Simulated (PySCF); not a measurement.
Compound: C₈H₆N₂.
Atom-mapped SMILES: `[N:1]#[C:2][C@@:3]12[CH2:4][CH:5]=[CH:6][C@:7]1([C:8]#[N:9])[CH2:10]2` (hydrogens: H11, H12 on C4; H13 on C5; H14 on C6; H15, H16 on C10)

Computed, not measured: PySCF 2.14.0, PBE0-D3(BJ)/def2-SVP geometry optimisation, gas phase.

(1) List the bond lengths, angles and torsions at this level.

Answers

(1) 
| bond | length (pm) |
| --- | --- |
| N1≡C2 | 115.8 |
| C2–C3 | 143.7 |
| C3–C4 | 152.7 |
| C4–C5 | 150.2 |
| C5=C6 | 133.6 |
| C6–C7 | 149.5 |
| C7–C8 | 143.8 |
| C8≡N9 | 115.8 |
| C7–C10 | 151.0 |
| C3–C7 | 154.6 |
| C3–C10 | 150.2 |
| C4–H11 | 110.3 |
| C4–H12 | 110.3 |
| C5–H13 | 109.2 |
| C6–H14 | 109.1 |
| C10–H15 | 109.2 |
| C10–H16 | 109.3 |

A selection of angles:
| angle | degrees |
| --- | --- |
| N1–C2–C3 | 178.7 |
| C2–C3–C4 | 118.4 |
| C2–C3–C7 | 120.9 |
| C2–C3–C10 | 118.6 |
| C4–C3–C7 | 106.9 |
| C4–C3–C10 | 118.3 |
| C7–C3–C10 | 59.3 |
| C3–C4–C5 | 103.9 |
| C4–C5–C6 | 112.9 |
| C5–C6–C7 | 111.5 |
| C6–C7–C8 | 120.0 |
| C6–C7–C10 | 115.1 |
| C8–C7–C10 | 120.1 |
| C3–C7–C6 | 104.5 |
| C3–C7–C8 | 122.6 |
| C3–C7–C10 | 58.9 |
| C7–C8–N9 | 178.7 |
| C3–C10–C7 | 61.8 |

Torsions: C2–C3–C4–C5 145° (anticlinal); C3–C4–C5–C6 -5° (synperiplanar); C4–C5–C6–C7 4° (synperiplanar); C5–C6–C7–C8 -143° (anticlinal); C6–C7–C10–C3 -92° (anticlinal); C2–C3–C7–C6 -142° (anticlinal); C2–C3–C10–C7 -111° (anticlinal).

The 5-membered ring C3–C4–C5–C6–C7 has internal angles of 103.9° to 112.9°; it is almost planar, 0.02 Å rms from its mean plane, widest ring torsion 5°. The C–C distances run from 1.336 Å (C5=C6, drawn double) to 1.546 Å (C3–C7, drawn single), a spread of 0.210 Å. Of the pairs four or more bonds apart, C5···H16 is among the closest relative to their van der Waals radii: 2.90 Å, 100 % of the sum of Bondi's values. The 3-membered ring C3–C7–C10 has internal angles of 58.9° to 61.8°.

Whether it is a minimum is left open (no frequencies).

Cost: the PBE0-D3(BJ)/def2-SVP geometry optimisation behind this (16 atoms in its input) took 54 s of wall time on one thread (processor not recorded).
